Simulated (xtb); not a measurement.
xtb input (GFN2-xTB):

```bash
xtb mol.xyz --gfn 2 --ohess tight --chrg -1 --uhf 0
```
mol.xyz:
```
8

C      0.17672669    -1.24022500     0.30757274
C      1.14273145    -0.22449396     0.05568367
N      0.56016519     0.95891554    -0.25035885
N     -0.76778668     0.78040297    -0.19089166
C     -0.96520025    -0.55226716     0.13726089
H      2.18118799    -0.30298302    -0.02808835
H     -1.38469126     1.51184146    -0.36748286
H     -2.04649988    -0.87175462     0.27756392
```

Output:

```
           -------------------------------------------------
          |                Calculation Setup                |
           -------------------------------------------------

           -------------------------------------------------
          |                 G F N 2 - x T B                 |
           -------------------------------------------------

        Reference                      10.1021/acs.jctc.8b01176
      * Hamiltonian:
        H0-scaling (s, p, d)           1.850000    2.230000    2.230000
        zeta-weighting                 0.500000
      * Dispersion:
        s8                             2.700000
        a1                             0.520000
        a2                             5.000000
        s9                             5.000000
      * Repulsion:
        kExp                           1.500000    1.000000
        rExp                           1.000000
      * Coulomb:
        alpha                          2.000000
        third order                    shell-resolved
        anisotropic                    true
        a3                             3.000000
        a5                             4.000000
        cn-shift                       1.200000
        cn-exp                         4.000000
        max-rad                        5.000000

          ...................................................
          :                      SETUP                      :
          :.................................................:
          :  # basis functions                  23          :
          :  # atomic orbitals                  23          :
          :  # shells                           13          :
          :  # electrons                        26          :
          :  max. iterations                   250          :
          :  Hamiltonian                  GFN2-xTB          :
          :  restarted?                      false          :
          :  GBSA solvation                  false          :
          :  PC potential                    false          :
          :  electronic temp.          300.0000000     K    :
          :  accuracy                    1.0000000          :
          :  -> integral cutoff          0.2500000E+02      :
          :  -> integral neglect         0.1000000E-07      :
          :  -> SCF convergence          0.1000000E-05 Eh   :
          :  -> wf. convergence          0.1000000E-03 e    :
          :  Broyden damping             0.4000000          :
          :  net charge                         -1          :
          :  unpaired electrons                  0          :
          ...................................................

 iter      E             dE          RMSdq      gap      omega  full diag
   1    -13.9330831 -0.139331E+02  0.458E+00    4.09       0.0  T
   2    -14.0147326 -0.816495E-01  0.440E+00    1.52       1.0  T
   3    -14.0400295 -0.252969E-01  0.274E+00    2.07       1.0  T
   4    -14.0343727  0.565679E-02  0.104E+00    2.43       1.0  T
   5    -14.0416516 -0.727884E-02  0.159E-01    2.36       1.0  T
   6    -14.0416632 -0.116257E-04  0.928E-02    2.35       1.0  T
[...]

 * 7 selected distances

     #   Z          #   Z                                           value/Å
     2   6 C        3   7 N                                       1.3352632
     3   7 N        4   7 N                                       1.3521036
Molecule has the following symmetry elements: (sigma)
It seems to be the Cs point group
     1   6 C        5   6 C                                       1.3844190
     4   7 N        5   6 C                                       1.3876640 (max)
     2   6 C        6   1 H                                       1.0909834
     4   7 N        7   1 H                                       1.0137662 (min)
     5   6 C        8   1 H                                       1.0909881

 * 5 distinct bonds (by element types)

   Z      Z             #   av. dist./Å        max./Å        min./Å
   1 H    6 C           2     1.0909857     1.0909881     1.0909834
   6 C    6 C           1     1.3844190     1.3844190     1.3844190
   1 H    7 N           1     1.0137662     1.0137662     1.0137662
   6 C    7 N           2     1.3614636     1.3876640     1.3352632
   7 N    7 N           1     1.3521036     1.3521036     1.3521036

           -------------------------------------------------
          |               Frequency Printout                |
           -------------------------------------------------
 projected vibrational frequencies (cm⁻¹)
eigval :       -0.00    -0.00    -0.00    -0.00    -0.00     0.00
eigval :      283.93   570.14   609.83   740.88   843.62   848.69
eigval :      881.48   993.43  1058.75  1118.04  1180.02  1249.11
eigval :     1297.91  1344.36  1442.43  2905.40  2928.41  3279.61
 reduced masses (amu)
   1: 10.48   2: 12.51   3: 12.56   4: 11.98   5: 11.52   6: 11.46   7:  5.70   8:  8.82
   9: 11.24  10:  3.31  11: 11.73  12:  3.36  13: 11.33  14:  8.79  15:  5.77  16:  8.08
  17:  6.55  18:  8.73  19: 10.37  20: 10.92  21: 10.60  22:  1.81  23:  1.79  24:  1.81
 IR intensities (km·mol⁻¹)
   1:  0.28   2:  6.09   3:  8.84   4: 15.15   5: 23.83   6:  7.41   7: 41.33   8:  5.39
   9: 18.07  10:  0.04  11:  1.45  12:  0.57  13:  9.23  14: 61.19  15: 26.87  16:  6.66
  17: 26.68  18: 10.92  19: 71.80  20:  7.87  21:131.18  22:626.35  23:131.45  24:124.97
 Raman intensities (Ä⁴*amu⁻¹)
   1:  0.00   2:  0.00   3:  0.00   4:  0.00   5:  0.00   6:  0.00   7:  0.00   8:  0.00
   9:  0.00  10:  0.00  11:  0.00  12:  0.00  13:  0.00  14:  0.00  15:  0.00  16:  0.00
  17:  0.00  18:  0.00  19:  0.00  20:  0.00  21:  0.00  22:  0.00  23:  0.00  24:  0.00
 output can be read by thermo (or use thermo option).
 writing <g98.out> molden fake output.
 recommended (thermochemical) frequency scaling factor: 1.0
           -------------------------------------------------
          |             Thermodynamic Functions             |
           -------------------------------------------------

cs  symmetry found (for desy threshold:  0.10E+00) used in thermo

          ...................................................
          :                      SETUP                      :
          :.................................................:
          :  # frequencies                          18      :
          :  # imaginary freq.                       0      :
          :  linear?                             false      :
          :  only rotor calc.                    false      :
          :  symmetry                               cs      :
          :  rotational number                       1      :
          :  scaling factor                  1.0000000      :
          :  rotor cutoff                   50.0000000 cm⁻¹ :
          :  imag. cutoff                  -20.0000000 cm⁻¹ :
          :.................................................:

    mode    ω/cm⁻¹     T·S(HO)/kcal·mol⁻¹    T·S(FR)/kcal·mol⁻¹   T·S(vib)
   ------------------------------------------------------------------------
       1    283.93    -0.45017 ( 99.90%)    -0.54181 (  0.10%)    -0.45026
   ------------------------------------------------------------------------

   temp. (K)  partition function   enthalpy   heat capacity  entropy
                                   cal/mol     cal/K/mol   cal/K/mol   J/K/mol
 298.15  VIB   1.68                  758.610      7.973      3.576
         ROT  0.395E+05              888.752      2.981     24.014
         INT  0.664E+05             1647.362     10.954     27.590
Note: The following floating-point exceptions are signalling: IEEE_UNDERFLOW_FLAG IEEE_DENORMAL
normal termination of xtb
         TR   0.531E+27             1481.254      4.968     38.510
         TOT                        3128.6158    15.9218    66.1000   276.5626

       T/K    H(0)-H(T)+PV         H(T)/Eh          T*S/Eh         G(T)/Eh
   ------------------------------------------------------------------------
    298.15    0.498577E-02    0.586960E-01    0.314063E-01    0.272897E-01
   ------------------------------------------------------------------------

         :::::::::::::::::::::::::::::::::::::::::::::::::::::
         ::                  THERMODYNAMIC                  ::
         :::::::::::::::::::::::::::::::::::::::::::::::::::::
         :: total free energy         -13.836550574533 Eh   ::
         ::.................................................::
         :: total energy              -13.863840271494 Eh   ::
         :: zero point energy           0.053710190686 Eh   ::
         :: G(RRHO) w/o ZPVE           -0.026420493725 Eh   ::
         :: G(RRHO) contrib.            0.027289696961 Eh   ::
         :::::::::::::::::::::::::::::::::::::::::::::::::::::

optimized geometry written to: xtbopt.xyz

           -------------------------------------------------
          | TOTAL ENERGY              -13.863840271494 Eh   |
          | TOTAL ENTHALPY            -13.805144314192 Eh   |
          | TOTAL FREE ENERGY         -13.836550574533 Eh   |
          | GRADIENT NORM               0.000265452045 Eh/α |
          | HOMO-LUMO GAP               2.589226919266 eV   |
           -------------------------------------------------

------------------------------------------------------------------------
------------------------------------------------------------------------
 total:
 SCF:
 ANC optimizer:
 analytical hessian:
```

It need not be the lowest isomer of its formula. Whether it binds its extra electron was not tested at this geometry.
